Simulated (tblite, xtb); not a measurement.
HI₂Si, charge +1, singlet, geometry from GFN2-xTB (a state made from the parent by changing its charge). Base run: GFN1-xTB (xtb 6.7.1).

Here is a job for xtb.
```
$ xtb mol.xyz --gfn 1 --chrg 1 --json

# file mol.xyz
4

I     -2.09450792    -0.20477905     0.01661732
Si    -0.02314993     1.01325078    -0.01259725
I      2.10168311    -0.10927252    -0.01271287
H     -0.05618633     2.45922260    -0.03057432
```

Programs used: tblite, xtb; a row that names a program was run with it.

Each row names what was changed in the base input (with any setting that the change needs).

```
change                                                         ΔE vs base (kcal/mol)  HOMO-LUMO gap (eV)  G_solv (kcal/mol)  SCF cycles
-------------------------------------------------------------  ---------------------  ------------------  -----------------  ----------
base                                                                           0.000                4.54                  -           9
etemp = 5000                                                                  -0.434                4.55                  -          11
alpb = benzene                                                                -36.74                4.52             -36.79          11
acc = 0.0001                                                                   0.000                4.54                  -          14
gbsa = chcl3                                                                  -50.19                4.61             -50.68          10
etemp = 3000                                                                  -0.006                4.54                  -           9
etemp = 1000                                                                   0.000                4.54                  -           9
acc = 1000                                                                     0.000                4.54                  -           8
alpb = acetonitrile                                                           -39.56                4.48             -40.17          11
program = tblite; method = gfn1; option = (--efield, 0,0,0.1)                 -0.104                   -                  -           -
alpb = thf                                                                    -35.16                4.52             -35.41          11
etemp = 10000                                                                 -14.44                4.69                  -          10
```

ALPB and GBSA are two models with their own fitted parameters for each solvent, which aren't always the measured dielectric constant.
